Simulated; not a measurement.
Reactions of H$_{7}$InSi$_{2}$ (`[SiH3][SiH2][InH2]`).

Computed with an electronic-structure code on PBE0-D4/def2-TZVP structures; ΔE is electronic, products minus reactants. CBS: MP2 limit from def2 TZ/QZ plus the TZ coupled-cluster correction, frozen cores. This one scheme is used for every species. Elements past krypton have def2 core potentials. For In outer-core shells are correlated without core-valence functions, which leaves a few kJ/mol of doubt a bond. Each species was taken in one conformer, which may not be the lowest.

Order these by ΔE at CCSD(T)/CBS, lowest first. (An estimate is asked.)
A. `[SiH3][SiH2][InH2]` + `OB(O)Cl` → `OB(Cl)O[SiH3]` + `[SiH3][InH2]`
B. `[SiH3][SiH2][InH2]` + `[OH][Al]([Cl])[Cl]` → `[SiH3][O][Al]([Cl])[Cl]` + `[SiH3][InH2]`
C. `[SiH3][SiH2][InH2]` + CH₃OH → `C[O][InH2]` + disilane
D. `[SiH3][SiH2][InH2]` + `CN1[SiH2][SiH2]1` → `[InH2][CH2]N1[SiH2][SiH2]1` + disilane

B (-0.98 eV), A (-0.78 eV), C (-0.02 eV), D (+0.68 eV).

Largest T1 diagnostic: 0.017, for `C[O][InH2]`.

Wall-clock times of runs on species here: PBE0-D4/def2-TZVP vibrational analysis (11 runs), 20 s to 4 min each. They ran on 2 to 4 threads of various AMD EPYC, Arm Neoverse and Intel Xeon processors (where recorded), plus one NVIDIA H100 GPU for 2 of the runs. Some shared hosts and GPUs; development build.
